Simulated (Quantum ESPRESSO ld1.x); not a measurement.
The numbers below are computed, except where a source is named.
All-electron atom: U81+ in [Ne] 3s1. Level of theory: scalar-relativistic Kohn-Sham, LDA (Slater exchange, Perdew-Zunger correlation), spin-polarised, spherical densities, point nucleus; open shells are filled with parallel spins first (ld1.x of Quantum ESPRESSO 7.5).

Normalised radial functions P(r) = r R(r), r in bohr:

r	2p up	3s up
0.0006053	0.0180	0.4491
0.000677	0.0215	0.4839
0.0007512	0.0254	0.5182
0.0008336	0.0300	0.5544
0.0009249	0.0354	0.5925
0.001035	0.0424	0.6356
0.001148	0.0501	0.6774
0.001274	0.0591	0.7208
0.001425	0.0707	0.7693
0.001581	0.0834	0.8155
0.001754	0.0984	0.8627
0.001946	0.1161	0.9102
0.002177	0.1386	0.9614
0.002416	0.1634	1.0081
0.00268	0.1924	1.0533
0.002998	0.2293	1.0991
0.003327	0.2697	1.1377
0.003691	0.3168	1.1712
0.004096	0.3717	1.1980
0.004581	0.4408	1.2173
0.005083	0.5157	1.2242
0.00564	0.6021	1.2182
0.006309	0.7097	1.1945
0.007	0.8247	1.1538
0.007768	0.9556	1.0924
0.008619	1.1037	1.0077
0.00964	1.2838	0.8877
0.0107	1.4708	0.7475
0.01187	1.6773	0.5784
0.01328	1.9208	0.3635
0.01473	2.1650	0.1347
0.01635	2.4240	-0.1193
0.01814	2.6939	-0.3933
0.02029	2.9901	-0.7021
0.02251	3.2625	-0.9902
0.02498	3.5227	-1.2657
0.02794	3.7766	-1.5291
0.031	3.9749	-1.7225
0.0344	4.1235	-1.8452
0.03817	4.2097	-1.8768
0.04269	4.2195	-1.7876
0.04737	4.1424	-1.5758
0.05256	3.9780	-1.2338
0.05879	3.7053	-0.7257
0.06523	3.3721	-0.1436
0.07238	2.9773	0.5112
0.08032	2.5418	1.1926
0.08983	2.0561	1.8921
0.09968	1.6173	2.4461
0.1106	1.2146	2.8519
0.1237	0.8424	3.0772
0.1373	0.5651	3.0716
0.1523	0.3557	2.8705
0.169	0.2085	2.5123
0.189	0.1074	2.0181
0.2098	0.0530	1.5296
0.2328	0.0237	1.0745
0.2603	0.0088	0.6701
0.2889	0.0031	0.3939
0.3205	0.0010	0.2100
0.3557	0.0003	0.1006
0.3978	0.0001	0.0399
0.4414	0.0000	0.0147

2p up: eigenvalue -25862 eV, 0 radial nodes, <r> = 0.0525 bohr, 90 % of the charge inside 0.0857 bohr. 3s up: eigenvalue -12143.0 eV, 2 radial nodes at r = 0.0156, 0.0668 bohr, <r> = 0.137 bohr, 90 % of the charge inside 0.199 bohr.

The calculation behind this took 0.56 s (wall time) on one thread (processor not recorded).
